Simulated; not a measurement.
Results of a calculation; reference values are marked as such.
Task: Level of theory: scalar-relativistic Kohn-Sham, LDA (Slater exchange, Perdew-Wang correlation), spin-polarised, spherical densities, finite nucleus; open shells are filled with parallel spins first (spin-orbit coupling, left out, can overturn this in heavy ions); Fermi nuclear charge, rms radius of each element as measured or else 0.836 A^(1/3) + 0.57 fm (a radial shooting solver on a logarithmic mesh with Libxc functionals). Response by self-consistent Sternheimer equations with the Hartree and adiabatic LDA kernel, the relativistic mass of each level held fixed and spin-orbit coupling left out. For heavy and open-shell atoms this level of theory can miss by tens of per cent. Estimate the static dipole polarisabilities of Es ([Rn] 5f11 7s2) and Tc ([Kr] 4d5 5s2) and the C6 coefficients of the three pairs.

Result: alpha = 113.6 and 75.74 bohr^3; C6 = 1597 (Es-Es), 1161 (Es-Tc), 850.5 (Tc-Tc) hartree bohr^6.

Cost: of two timed runs behind this, the shorter took 1.4 s of wall time and the longer 2.8 s, on one thread (processor not recorded).
